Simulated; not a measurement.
Results of a calculation; reference values are marked as such.
Ionisation of Pa+, [Rn] 5f2 7s2, to Pa2+, [Rn] 5f2 6d1, under several functionals. Dirac Kohn-Sham, spin-unpolarised, spherical densities, point nucleus; open shells are shared between the two j in proportion to 2j + 1; a radial shooting solver on a logarithmic mesh with Libxc functionals.

functional    E(Pa+) (hartree)  Exc (hartree)  IE (eV)  -e(HOMO) (eV)  <r> HOMO (bohr)  IE error (eV)
PW91               -27304.0583      -471.1862   13.070          9.112            1.583         +1.170
Wu-Cohen GGA       -27300.1901      -467.2838   12.980          9.086            1.585         +1.080
OLYP               -27310.6682      -478.0256   12.593          9.170            1.559         +0.693
BP86               -27304.5864      -471.7143   13.230          9.179            1.585         +1.330
revPBE             -27302.3195      -469.4285   12.885          9.030            1.581         +0.985
HCTH/407           -27315.9813      -483.5115   12.998          9.603            1.550         +1.098

NIST Atomic Spectra Database: 11.9 eV (semi-empirical). Closest: OLYP. The Delta-SCF values span 0.64 eV, the total energies 15.79 hartree. The highest occupied level is 5f7/2. Spin polarisation and multiplet splitting are left out, so open shells lie too high by an amount that depends on their filling. Sharing an open shell by 2j + 1 raises it above the true ground level by a part of the spin-orbit splitting, which enters the differences from NIST.

Beside tabulated values, note that spin-unpolarised runs miss the spin-polarisation part of the exchange energy of open shells.

Time and hardware: 12 timed runs behind this needed 0.18 to 0.25 s of wall time each (median 0.21 s), on one thread (processor not recorded).
